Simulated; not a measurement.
Bh III, configuration [Rn] 5f14 6d4 7s1. Method: scalar-relativistic Kohn-Sham, revPBE, spin-polarised, spherical densities, point nucleus; open shells are filled with parallel spins first (spin-orbit coupling, left out, can overturn this in heavy ions); computed with a radial shooting solver on a logarithmic mesh with Libxc functionals.

Radial electron density D(r) = 4 pi r^2 rho(r):

```
   r/bohr * D(r) (the largest magnitude, 219, reaches the edge; | marks zero)
 0.002586 |                              *
  0.00301 |                                 *
 0.003532 |                                   *
 0.004112 |                                      *
 0.004787 |                                       *
 0.005618 |                                        *
  0.00654 |                                        *
 0.007675 |                                       *
 0.008935 |                                     *
   0.0104 |                                    *
  0.01221 |                                  *
  0.01421 |                                  *
  0.01654 |                                    *
  0.01941 |                                        *
   0.0226 |                                             *
  0.02631 |                                                  *
  0.03088 |                                                      *
  0.03594 |                                                      *
  0.04218 |                                                   *
  0.04911 |                                              *
  0.05717 |                                           *
  0.06709 |                                            *
   0.0781 |                                                 *
  0.09092 |                                                     *
   0.1067 |                                                    *
   0.1242 |                                              *
   0.1458 |                                      *
   0.1697 |                                    *
   0.1975 |                                       *
   0.2318 |                                         *
   0.2699 |                                     *
   0.3142 |                           *
   0.3687 |                  *
   0.4292 |               *
   0.4997 |               *
   0.5864 |               *
   0.6826 |             *
   0.8011 |         *
   0.9326 |       *
    1.086 |     *
    1.274 |   *
    1.483 |  *
    1.727 | *
    2.026 |*
    2.359 |*
    2.746 *
    3.223 *
    3.752 *
    4.403 *
    5.125 *
    5.967 *
    7.002 *
```

D(r) has 5 maxima, at r = 0.00594, 0.0334, 0.0969, 0.228, 0.528 bohr, and minima at 0.0133, 0.0595, 0.166, 0.447 bohr, inside which lie 1.79, 10.60, 30.26, 63.00 electrons.

The run behind this needed 0.41 s of wall time on one thread of Intel Xeon Platinum 8375C. The host was shared with other jobs, which can slow a run.
